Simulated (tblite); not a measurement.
Calculated harmonic vibrations of the isolated species, GFN2-xTB (tblite), most abundant isotopes, no scaling. This tight-binding method is rough: wavenumbers can miss measured ones by several per cent, in bad cases by 10 to 20. Modes of hydrogen on boron, germanium and silicon can be 10 to 20 % off. One conformer each. Open shells enter through the occupations alone, without spin polarisation, and single modes of such species can be off by tens of per cent. Thermal functions are those of the rigid rotor and harmonic oscillator, without mixing of conformers.

Question: Order these by their ideal-gas entropy at 200 K and 1 bar, highest first (cal/(mol K)).
A. `C[Si@@H]([GeH3])C[SiH2]O`
B. `[BH3-][N@H+](C)CCC`
C. `CN(C)c1cnns1`
D. `[CH2]N1CC=CC1` [radical]
E. `C[CH]N1C=CC1` [radical]

Answer: A (96.4), C (80.4), B (77.8), E (75.0), D (70.2).

```csv
SMILES,atoms,mass (u),symmetry number,modes under 300 cm⁻¹,ZPE (kcal/mol),S translation (cal/(mol K)),S rotation,S vibration,S spin,S,Cp
C[Si@@H]([GeH3])C[SiH2]O,18,181.96,1,10,77.7,39.5,29.0,27.9,0.0,96.4,34.7
CN(C)c1cnns1,15,129.04,1,6,70.7,38.5,27.3,14.6,0.0,80.4,24.0
[BH3-][N@H+](C)CCC,20,87.12,1,6,113.2,37.3,26.1,14.3,0.0,77.8,24.6
C[CH]N1C=CC1,14,82.07,1,4,71.6,37.2,25.0,11.5,1.4,75.0,20.4
[CH2]N1CC=CC1,14,82.07,1,3,72.3,37.2,24.8,6.9,1.4,70.2,17.7
```

Entropies and Cp are for 200 K and 1 bar.

Time and hardware: 5 timed runs behind this (GFN2-xTB harmonic vibrations; inputs of 14 to 20 atoms) needed 0.22 to 0.78 s of wall time each (median 0.54 s), on one thread of various Arm Neoverse and Intel Xeon processors. The hosts were shared with other jobs.
